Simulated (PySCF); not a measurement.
Dipole moment of molecules with a metal or metalloid centre, at PBE and at B3LYP.

Values in D, from PySCF. Where two bases are given, the first is that of PBE. B3LYP is a level with its own limits.

```tsv
system	basis	PBE	B3LYP	PBE − B3LYP
Si(All)(OH)(OMe)2 singlet	def2-SVP	0.68	0.68	0.00
[OH][Al]([OH])[O][SiH](F)F singlet	def2-TZVP	2.08	2.04	0.04
Si(H)(OH)2(OSiH3) singlet	def2-TZVP	1.63	1.67	-0.05
F[SiH](F)/C=C/[SiH3] singlet	def2-TZVP	1.83	1.95	-0.12
Al2(mu-F)2(F)4 singlet	def2-TZVP	0.00	0.00	0.00
Mo(O)3 singlet	def2-TZVP	4.76	5.01	-0.24
Ge(H)4 singlet	def2-TZVP	0.00	0.00	0.00
Si(H)(I)2(Me) singlet	def2-TZVP	1.81	1.85	-0.05
In(H)(SeH)2 singlet	def2-TZVP	1.76	1.86	-0.10
[CH3][Ge]([CH3])([CH3])[CH2][Al]([OH])[OH] singlet	def2-SVP	0.80	0.83	-0.03
Be(H)(OMe) singlet	def2-TZVP	1.76	1.69	0.07
Ge(F)(Et)(Vi)2 singlet	def2-SVP	2.36	2.50	-0.14
Ge(H)2(Me)2 singlet	def2-TZVP	0.70	0.68	0.03
In(H)2(OH)(MeCN) singlet	def2-TZVP	3.22	3.18	0.04
B(F)(GeH3)(Me) singlet	def2-TZVP	1.40	1.42	-0.02
germylsilane singlet	def2-TZVP	0.10	0.15	-0.05
In(F)2(GeH3) singlet	def2-TZVP	4.77	5.03	-0.26
Si(Me)2(OH)(OMe) singlet	def2-TZVP	1.38	1.43	-0.05
Mg(OMe)(SiMe3) singlet	def2-SVP	0.63	0.47	0.16
Si(H)(F)(Br)(NH2) singlet	def2-TZVP	2.56	2.59	-0.04
Te(OMe)(NH2) singlet	def2-TZVP	1.55	1.51	0.04
Sn(Vi)(OH)(OMe)2 singlet	def2-SVP	1.68	1.86	-0.18
Ga(Et)(OH)2 singlet	def2-TZVP	2.22	2.35	-0.13
Ge(Cl)3(nPr) singlet	def2-TZVP	3.14	3.18	-0.04
```

The mean difference from B3LYP is -0.05 D (median -0.04) and the mean absolute one 0.08 D (median 0.05); PBE lies above in 6 and below in 18 of 24 cases. It is closest for Ge(H)4 singlet (0.00), Al2(mu-F)2(F)4 singlet (0.00), Si(All)(OH)(OMe)2 singlet (0.00) and furthest off for In(F)2(GeH3) singlet (-0.26), Mo(O)3 singlet (-0.24), Sn(Vi)(OH)(OMe)2 singlet (-0.18).
